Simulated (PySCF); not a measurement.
HOMO energy and vertical ionisation energy

ωB97X-D3(BJ)/ma-def2-TZVP single points (PySCF) on relaxed neutral molecules. The ionisation energy is the difference of two SCF energies at the neutral's structure.

| molecule | −ε(HOMO) / eV | vertical ionisation energy / eV |
| --- | --- | --- |
| `C=CC(=C)C` (C5H8) | 8.95 | 8.78 |
| 1-penten-3-yne, `C=CC#CC` (C5H6) | 8.98 | ? |
| `C=CC1CCC1` (C6H10) | 9.61 | 9.42 |
| 3,3-dimethyl-1,4-pentadiene, `C=CC(C)(C)C=C` (C7H12) | 9.75 | 9.54 |
| propylene, `C=CC` (C3H6) | 9.78 | 9.80 |
| 1-butene, `C=CCC` (C4H8) | 9.78 | 9.71 |

**Question.** Fit a straight line to the complete rows and predict the ionisation energy of 1-penten-3-yne, `C=CC#CC` (C5H6).

**Answer.** IE = -1.107 + 1.103·(−ε) (5 points, rms 0.08 eV, correlation 0.975). At 8.98 this gives 8.80 eV; the calculation itself gave 8.86 eV, so the fit is off by 0.06. One far point carries much of this line.

(1-penten-3-yne) Hardware: 1 thread of Arm Neoverse N1, shared with other jobs. Command: `OMP_NUM_THREADS=1 python redox_run.py task.json out`. Structures, frequencies and single points: 15 min.
